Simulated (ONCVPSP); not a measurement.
**Configuration tests for C (ONCV)**

* Element: C
* Generator: ONCVPSP 4.0.1
* Type: optimised norm-conserving Vanderbilt (ONCV)
* Functional: PBEsol
* Relativity: scalar-relativistic
* Frozen core: [He]
* Valence charge: 4
* Reference configuration: 2s1 2p3
* Partial waves: 2s: rc 1.35 bohr, ncon 4, nbas 7, qcut 4.9 1/bohr, 1 projector; 2p: rc 3.05 bohr, ncon 4, nbas 8, qcut 4.5 1/bohr, 2 projectors, debl 1.3 Ha; d scattering state at 0.06 Ha: rc 2.95 bohr, ncon 4, nbas 9, qcut 3.6 1/bohr, 3 projectors, debl 3.8 Ha
* Local potential: polynomial inside 1.35 bohr (lpopt 3, dvloc0 0 Ha)
* Core correction: Teter function, fcfact 2.5, rcfact 1.1

Energies are relative to the spin-unpolarised reference configuration 2s1 2p3; without spin polarisation the order of configurations can differ from experiment.

```
valence configuration  charge  ΔE all-electron (eV)  error AE − PS (meV)
              2s2 2p2       0                -8.427                  -51
              2s2 2p1      +1                 2.362                 +340
              2s2 2p0      +2                26.381                +1845
              2s0 2p4       0                 8.446                  -48
```

Note: ghosts flagged at negative energy: d at -151.0 eV; GHOST(+) flagged for d at 224.1 eV, d at 406.9 eV. A true bound ghost makes a file unfit for plane-wave use.

Run time: the ONCVPSP run behind this took 3.7 s of wall time on one thread (processor not recorded).
